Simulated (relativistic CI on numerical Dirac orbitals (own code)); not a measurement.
## Energy levels of Ra XIV

Method of calculation: Dirac-Coulomb-Breit CI, KLI orbitals optimised for each configuration, model QED (radiative potential, 1s self-energy scaled to tabulated hydrogen-like ionisation energies), unscaled Slater integrals (own radial code, finite nucleus).

CI space (outside the closed core [Kr] 4d10 4f14): 5s²5p⁶5d⁷, 5s²5p⁶5d⁶5f, 5s²5p⁵5d⁸, 5s²5p⁶5d⁶6s, 5s²5p⁴5d⁹, 5s²5p⁶5d⁶6p, 5s²5p⁶5d⁵6s², 5s²5p⁶5d⁶5g, 5s5p⁶5d⁸, 5s²5p⁶5d⁵6s6p, 5s²5p⁶5d⁶6d, 5s²5p⁶5d⁵6p², 5s²5p⁶5d⁶7s, 5s²5p⁵5d⁷6s, 5p⁶5d⁹, 5s²5p⁶5d⁶7p. Levels of other configurations are missing.

The lowest level is 5s²5p⁶5d⁷ ⁴F9/2, with 69 % of that term; Hund's rules for 5s²5p⁶5d⁷ give ⁴F with J = 9/2, in agreement.

```csv
No.,Configuration,Term,J,E (eV),%,Landé g,Lifetime (s),jj configuration (%)
1,5s²5p⁶5d⁷,⁴F,9/2,0.0000,69,1.257,,5d5/2^3 (95)
2,5s²5p⁶5d⁷,²P,3/2,2.0816,49,1.220,,5d5/2^3 (97)
3,5s²5p⁶5d⁷,²D,5/2,3.0758,46,1.240,2.54e+00,5d5/2^3 (89)
4,5s²5p⁶5d⁷,⁴F,7/2,5.5225,90,1.205,4.11e-04,5d3/2^3 5d5/2^4 (97)
5,5s²5p⁶5d⁷,⁴F,3/2,7.1315,39,0.971,5.56e-04,5d3/2^3 5d5/2^4 (97)
6,5s²5p⁶5d⁷,²G,9/2,7.3109,39,1.104,5.25e-04,5d3/2^3 5d5/2^4 (93)
7,5s²5p⁶5d⁷,⁴P,5/2,7.4492,60,1.385,8.74e-04,5d3/2^3 5d5/2^4 (92)
8,5s²5p⁶5d⁷,⁴P,1/2,7.9055,55,1.772,5.47e-04,5d3/2^3 5d5/2^4 (99)
9,5s²5p⁶5d⁷,²H,11/2,9.0124,100,1.090,5.91e-03,5d3/2^3 5d5/2^4 (100)
10,5s²5p⁶5d⁷,²G,7/2,9.6133,59,0.995,1.84e-03,5d3/2^3 5d5/2^4 (92)
11,5s²5p⁶5d⁷,²F,5/2,10.7569,72,0.959,1.17e-03,5d3/2^3 5d5/2^4 (92)
12,5s²5p⁶5d⁷,⁴F,5/2,12.7914,49,1.133,1.67e-04,5d3/2^2 5d5/2^5 (93)
13,5s²5p⁶5d⁷,⁴F,3/2,12.8464,36,0.954,2.79e-04,5d3/2^2 5d5/2^5 (68)
14,5s²5p⁶5d⁷,²D,3/2,13.9512,61,1.045,4.15e-04,5d3/2^3 5d5/2^4 (68)
15,5s²5p⁶5d⁷,²P,1/2,14.2502,55,1.562,2.87e-04,5d3/2^2 5d5/2^5 (99)
16,5s²5p⁶5d⁷,²H,9/2,14.7116,63,0.989,3.29e-04,5d3/2^2 5d5/2^5 (98)
17,5s²5p⁶5d⁷,²F,7/2,15.3884,61,1.066,3.15e-04,5d3/2^2 5d5/2^5 (89)
18,5s²5p⁶5d⁷,²D,5/2,19.6366,76,1.164,1.78e-04,5d3/2^2 5d5/2^5 (95)
19,5s²5p⁶5d⁷,²D,3/2,21.0789,61,0.871,1.03e-04,5d3/2 5d5/2^6 (93)
20,5s²5p⁶5d⁶6s,⁶D,9/2,61.6378,56,1.431,2.91e-06,5d5/2^2 6s (82)
21,5s²5p⁶5d⁶6s,⁴D,7/2,63.4829,26,1.246,5.93e-07,5d5/2^2 6s (87)
22,5s²5p⁶5d⁶6s,⁴P,5/2,63.5084,42,1.510,1.41e-06,5d5/2^2 6s (84)
23,5s²5p⁶5d⁶6s,²P,3/2,64.5535,23,1.318,7.57e-07,5d5/2^2 6s (84)
24,5s²5p⁶5d⁶6s,⁶D,1/2,66.1872,43,2.694,1.51e-06,5d5/2^2 6s (56)
25,5s²5p⁶5d⁶6s,⁶D,7/2,66.5504,65,1.445,1.34e-06,5d3/2^3 5d5/2^3 6s (79)
26,5s²5p⁶5d⁶6s,⁶D,9/2,67.7968,29,1.229,1.13e-06,5d3/2^3 5d5/2^3 6s (80)
27,5s²5p⁶5d⁶6s,⁶D,3/2,68.0903,42,1.489,7.29e-07,5d3/2^3 5d5/2^3 6s (79)
28,5s²5p⁶5d⁶6s,⁴D,5/2,68.3752,45,1.316,4.67e-07,5d3/2^3 5d5/2^3 6s (87)
29,5s²5p⁶5d⁶6s,⁴D,7/2,68.9313,43,1.083,4.92e-07,5d3/2^3 5d5/2^3 6s (96)
30,5s²5p⁶5d⁶6s,⁴D,1/2,69.0684,52,0.815,4.52e-07,5d3/2^3 5d5/2^3 6s (80)
31,5s²5p⁶5d⁶6s,⁴G,11/2,69.2612,51,1.198,1.17e-06,5d3/2^3 5d5/2^3 6s (99)
32,5s²5p⁶5d⁶6s,⁴H,13/2,69.4812,76,1.193,9.71e-07,5d3/2^3 5d5/2^3 6s (97)
33,5s²5p⁶5d⁶6s,²G,9/2,70.5373,40,1.054,5.37e-07,5d3/2^3 5d5/2^3 6s (94)
34,5s²5p⁶5d⁶6s,²H,11/2,70.7446,51,1.065,5.39e-07,5d3/2^3 5d5/2^3 6s (98)
35,5s²5p⁶5d⁶6s,⁴F,5/2,70.8453,40,1.095,8.46e-07,5d3/2^3 5d5/2^3 6s (80)
36,5s²5p⁶5d⁶6s,⁴F,3/2,71.0642,56,0.701,6.90e-07,5d3/2^3 5d5/2^3 6s (92)
37,5s²5p⁶5d⁶6s,⁴F,7/2,71.1173,26,1.175,7.27e-07,5d3/2^3 5d5/2^3 6s (93)
38,5s²5p⁶5d⁶6s,⁴D,5/2,71.4879,24,1.032,6.34e-07,5d3/2^3 5d5/2^3 6s (89)
39,5s²5p⁶5d⁶6s,⁴D,3/2,72.6950,53,1.301,9.39e-07,5d3/2^3 5d5/2^3 6s (72)
40,5s²5p⁶5d⁶6s,⁴D,5/2,72.7138,28,1.341,6.87e-07,5d3/2^2 5d5/2^4 6s (49)
41,5s²5p⁶5d⁶6s,⁴P,1/2,73.1725,56,1.739,8.18e-07,5d3/2^3 5d5/2^3 6s (83)
42,5s²5p⁶5d⁶6s,²G,9/2,73.3805,35,1.139,7.14e-07,5d3/2^3 5d5/2^3 6s (79)
43,5s²5p⁶5d⁶6s,²G,7/2,73.6712,40,0.955,7.35e-07,5d3/2^3 5d5/2^3 6s (79)
44,5s²5p⁶5d⁶6s,²P,1/2,73.7415,32,1.254,5.98e-07,5d3/2^3 5d5/2^3 6s (47)
45,5s²5p⁶5d⁶6s,⁴P,5/2,73.9463,33,1.373,7.08e-07,5d3/2^2 5d5/2^4 6s (53)
```

Energies count from the lowest computed level; lifetimes are radiative, by E1, M1, E2, M2 decay to levels of this space only; some are left blank where a channel outside the calculation adds to the decay or the decay crosses a small, uncertain gap. Filled j subshells are mostly left out of the jj labels.

The mean weight of the leading LS term, summed over parents, in these 45 levels is 50 %, and that of the leading jj configuration (from the same eigenvectors) 85 %, so jj coupling describes them better and the LS labels are nominal.

At this charge energies of transitions that change n are usually good to better than 1 %, and those within a shell (Δn = 0) to a few per cent. Terms inside the open d or f shell come out 10 to 20 % too wide with unscaled integrals. Levels and lines within the n = 5 or 6 shells can be off by up to 10 % or somewhat more, and those that change n by about 2 %, since core polarisation is missing.

LS names give the leading component of a level, which can be under half, so a name can repeat, a term be missing and a line seem to break the LS rules.

Timing: the run behind this took 2.7 s of wall time on one thread (processor not recorded).
